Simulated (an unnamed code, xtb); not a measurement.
Final energies of [Al(Me)(OiPr)]+ (drawn as [CH3][Al+][O]C(C)C), multiplicity 1 in kcal/mol relative to the start "all coordinates scaled by 0.88", each level at its own relaxed geometry (xtb for GFN2-xTB, else the unnamed code in def2-TZVP; the unnamed code runs restricted). These are local relaxations, not a global search.

The structure taken as zero, at PBE0/def2-TZVP:

```xyz
16

Al    -0.1913     0.7466     1.6152
C     -0.0598     1.3586     3.4156
H     -0.3595     0.5575     4.0954
H     -0.7172     2.2199     3.5556
H      0.9716     1.6495     3.6278
O     -0.3220     0.2462     0.1042
C     -0.3698    -0.2502    -1.2510
C     -0.4534    -1.7561    -1.2141
C      0.8275     0.2754    -2.0035
H     -1.2891     0.1660    -1.6718
H      0.4524    -2.1871    -0.7807
H     -0.5542    -2.1397    -2.2310
H     -1.3208    -2.0926    -0.6436
H      0.8601     1.3661    -1.9876
H      1.7563    -0.1191    -1.5842
H      0.7691    -0.0411    -3.0465
```
Charge +1, spin multiplicity 1.

Some of these ends are very flat (a mode under 20 cm⁻¹), so their symmetry is not resolved and earns no star.

```csv
start,ends at PBE0 as,GFN2-xTB,PBE,PBE0
positions of Al1 and O6 exchanged,"lost Al–C, O–C; formed Al–C, C–O (bonds: 1 Al–C, 1 Al–O, 2 C–C, 10 C–H, 1 C–O) (C1)",14.7,10.0,10.7
all coordinates scaled by 0.88,same bonds (C1),0.0,0.0,0.0
```
